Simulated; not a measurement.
Reactions of BrGeH2N, SMILES `[NH2][Ge][Br]`.

Isolated molecules relaxed with PBE0-D4/def2-TZVP; ΔE leaves out vibrations. CCSD(T)/CBS adds triple-zeta CCSD(T) − MP2 to the extrapolated MP2 energy (def2 sets, frozen cores). This one scheme is used for every species. DFT in def2-TZVPP. def2 core potentials past Kr. For Br, Ge, Mg, Mo, Ta outer-core shells are correlated without core-valence functions, which leaves a few kJ/mol of doubt a bond. Scalar relativity is left out up to krypton. One conformer a species, not always the lowest.

| reaction | ωB97M-V (kJ/mol) | CCSD/CBS(def2) (kJ/mol) | PBE-D4 (kJ/mol) |
| --- | --- | --- | --- |
| `[NH2][Ge][Br]` + `NB(Br)O[SiH3]` → `[NH2][Ge][O][SiH3]` + `NB(Br)Br` | 95 | 91 | 92 |
| `[NH2][Ge][Br]` + `CC` → `C[CH2][Ge][NH2]` + HBr | 166 | 161 | 167 |
| `[NH2][Ge][Br]` + `[F][Mo](=[S])(=[S])[Cl]` → `[F][Ge][Br]` + `[NH2][Mo](=[S])(=[S])[Cl]` | -12 | -15 | -9 |
| `[NH2][Ge][Br]` + `F[CH2][GeH2][SH]` → `[NH2][Ge][SH]` + `F[CH2][GeH2][Br]` | 5 | 2 | 4 |
| `[NH2][Ge][Br]` + `OC(O)O` → `[NH2][Ge][OH]` + `OC(O)Br` | 81 | 81 | 76 |
| `[NH2][Ge][Br]` + H–F → `[NH2][Ge][F]` + HBr | 15 | 22 | 22 |
| `[NH2][Ge][Br]` + `[NH2][Ge]([F])([F])[F]` → `[NH2][Ge][NH2]` + `[F][Ge]([F])([F])[Br]` | 43 | 45 | 42 |
| `[NH2][Ge][Br]` + `[OH][Ta](=[S])([Cl])[Cl]` → `[Cl][Ge][Br]` + `[NH2][Ta]([OH])(=[S])[Cl]` | 13 | 14 | 10 |
| `[NH2][Ge][Br]` + `CB(C)[SiH3]` → `[CH3][Ge][Br]` + `CB(N)[SiH3]` | -46 | -47 | -46 |
| `[NH2][Ge][Br]` + `[MgH][Br]` → `[NH2][GeH]` + `[Br][Mg][Br]` | -54 | -65 | -43 |

Problem. Give the CCSD(T)/CBS values in the same order. (Estimate.)

Solution. The program gave: 89, 159, -14, 2, 77, 23, 44, 16, -47, -62 kJ/mol.

Largest T1 diagnostic: 0.024, for `[F][Mo](=[S])(=[S])[Cl]`.

Wall-clock times of runs on species here (2 to 13 atoms): PBE-D4/def2-TZVPP single point (30 runs), 0.2 to 4.8 s each; B97M-V/def2-TZVPP single point (29 runs), 0.45 to 17 s each; PBE0-D4/def2-TZVP relaxation (30 runs), 0.76 to 54 s each; PBE0-D4/def2-TZVP vibrational analysis (29 runs), 1.2 s to 3.9 min each. They ran on 2 to 4 threads of various AMD EPYC, Arm Neoverse and Intel Xeon processors (where recorded). Some hosts were shared, and the program was a development build.
